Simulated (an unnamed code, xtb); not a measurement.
One start, two levels: C3H9Ga (intended: SMILES CC[CH2][GaH2]), torsions set: C1-C2-C3-Ga4 = 120 deg, H5-C1-C2-C3 = 120 deg, C2-C3-Ga4-H12 = 0 deg.

```xyz
13

C     -1.6039    -0.4444     0.6227
C     -0.0982    -0.4339     0.5637
C      0.4407    -0.2708    -0.8187
Ga     1.5527     1.4008    -0.8649
H     -1.8762    -1.4369     1.0609
H     -2.0334     0.3772     1.2102
H     -2.0457    -0.4883    -0.4109
H      0.2606    -1.3971     0.9660
H      0.2387     0.4401     1.1521
H      0.9663    -1.1304    -1.2292
H     -0.4343    -0.0372    -1.4730
H      1.5845     2.1619     0.6334
H      3.0480     1.2592    -1.4123
```
Charge 0, spin multiplicity 1.

With GFN2-xTB (xtb) the first stationary point (minimum) lies 19.0 kcal/mol below the start; the intended bonds are there; point group C1.

What does PBE0/def2-TZVP, restricted in the unnamed code give from the same start?

The same connectivity: the first stationary point (minimum) lies 27.0 kcal/mol below the start; the intended bonds are there; point group Cs.
Distances (Å): C1–C2 1.521, C1–H5 1.093, C1–H6 1.094, C1–H7 1.094, C2–C3 1.525, C2–H8 1.096, C2–H9 1.096, C3–Ga4 1.975, C3–H10 1.098, C3–H11 1.098, Ga4–H12 1.576, Ga4–H13 1.575; angles (°): C2–C1–H5 111.7, C2–C1–H6 111.0, C2–C1–H7 111.0, H5–C1–H6 107.8, H5–C1–H7 107.8, H6–C1–H7 107.4, C1–C2–C3 113.2, C1–C2–H8 109.2, C1–C2–H9 109.2, C3–C2–H8 109.8, C3–C2–H9 109.8, H8–C2–H9 105.4, C2–C3–Ga4 116.5, C2–C3–H10 110.5 (the first ones only).  Bonds are judged by distance (1.2 times the sum of covalent radii, 1.32 for bridging hydrogen, 1.5 where pieces are held stiffly; atoms across a flat four-ring of two O, N, S or halogen bridges, and doubly bridged s-block atoms, are not joined).
